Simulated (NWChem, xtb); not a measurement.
A ladder of methods for C4H7FSi (SMILES C[SiH2]C1=C(F)C1)

C4H7FSi: 13 atoms, total charge 0, spin state singlet. As SMILES, `C[SiH2]C1=C(F)C1`. The coordinates come from a PBE0-D4/def2-TZVP relaxation. This is one conformer, not always the lowest.

```csv
atom,x (Å),y (Å),z (Å)
C,-0.2028,-2.2192,0.2984
Si,0.7265,-0.6415,0.6554
C,-0.0546,0.7833,-0.1978
C,-0.9057,1.4006,-0.9395
F,-1.9711,1.3043,-1.6934
C,0.0614,2.3422,-0.4265
H,-1.2373,-2.1441,0.6405
H,-0.2117,-2.4281,-0.7735
H,0.2647,-3.0653,0.8074
H,2.1386,-0.7368,0.1949
H,0.7455,-0.3506,2.1150
H,-0.1974,3.0070,0.3984
H,0.8644,2.7134,-1.0644
```

Each level gives the dipole moment (D). The values are calculated.

```json
{"level": "GFN2-xTB", "kind": "semi-empirical", "program": "xtb", "value (D)": "1.28"}
{"level": "GFN0-xTB", "kind": "semi-empirical", "program": "xtb", "value (D)": "1.52"}
{"level": "GFN1-xTB", "kind": "semi-empirical", "program": "xtb", "value (D)": "0.37"}
{"level": "HF/STO-3G", "kind": "Hartree–Fock", "program": "NWChem", "value (D)": "1.17", "CPU time": "5.8 s"}
{"level": "HF/3-21G", "kind": "Hartree–Fock", "program": "NWChem", "value (D)": "0.77", "CPU time": "7.1 s"}
{"level": "HF/def2-SVP", "kind": "Hartree–Fock", "program": "NWChem", "value (D)": "0.80", "CPU time": "19 s"}
{"level": "BP86/3-21G", "kind": "GGA", "program": "NWChem", "value (D)": "0.61", "CPU time": "20 s"}
{"level": "r2SCAN/cc-pVDZ", "kind": "meta-GGA", "program": "NWChem", "value (D)": "0.67", "CPU time": "59 s"}
{"level": "B3LYP/6-31G* (spherical functions)", "kind": "global hybrid", "program": "NWChem", "value (D)": "0.65", "CPU time": "36 s"}
{"level": "B3LYP/6-31G* (Cartesian functions)", "kind": "global hybrid", "program": "NWChem", "value (D)": "0.66", "CPU time": "38 s"}
```

The values span 0.37 to 1.52 D. Magnitudes only. Sets without polarisation functions give poor dipoles. CPU times are rough (shared hosts, several kinds of processor).

Hardware for the timed runs behind this: one thread of AMD EPYC 9R45 (Zen 5) or Intel Xeon Platinum 8488C (Sapphire Rapids). The machines were shared with other jobs.
